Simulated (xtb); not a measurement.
C2H4NO, doublet, geometry from GFN2-xTB, atoms displaced at random by about 0.06 Å a coordinate; GFN2-xTB (xtb).

This input is right and runs as meant.

xtb was given this input:
```
$ xtb mol.xyz --gfn 2 --chrg 0 --uhf 1 --ohess --json

# file mol.xyz
8

O      0.52848937     1.01508489     0.38875696
C      0.09638105     0.09069977    -0.01515727
N      1.01488728    -0.80763747    -0.37938134
C     -1.38896947    -0.31266865    -0.21067702
H     -1.82993388     0.40739551    -0.77294109
H     -1.50148125    -1.35595213    -0.51684929
H     -1.81921312    -0.24519536     0.94991976
H      1.97335716    -0.57093645    -0.26421643
```

It converges to -13.22076 Eh.

Edit:
```diff
-$ xtb mol.xyz --gfn 2 --chrg 0 --uhf 1 --ohess --json
+$ xtb mol.xyz --gfn 3 --chrg 0 --uhf 1 --ohess --json
```

Q: What does the program do after this edit?

A: --gfn 3 names no method. The program accepts it and gives the same energy as the correct input, -13.22076 Eh, so here the slip does no harm.

Edit:
```diff
-$ xtb mol.xyz --gfn 2 --chrg 0 --uhf 1 --ohess --json
+$ xtb mol.xyz --gfn 2 --chrg 0 --uhf 1 --hess --json
```

Q: Predict the outcome of the edited job.

A: --hess was run on a geometry that wasn't optimised. The run ends without an error, but with the wrong result: -13.17137 Eh against -13.22076 Eh for the correct input (31.00 kcal/mol). Signs: gap 5.80 eV in place of 5.23 eV; gradient norm 0.420 Eh/bohr in place of 0.000 Eh/bohr.

Edit:
```diff
-$ xtb mol.xyz --gfn 2 --chrg 0 --uhf 1 --ohess --json
+$ xtb mol.xyz --gfn 2 --chrg 0 --uhf 1 --ohess --solvent --json
```

Q: What happens when this is run?

A: An option is misspelt. The program ignores the option; the run is otherwise unchanged.
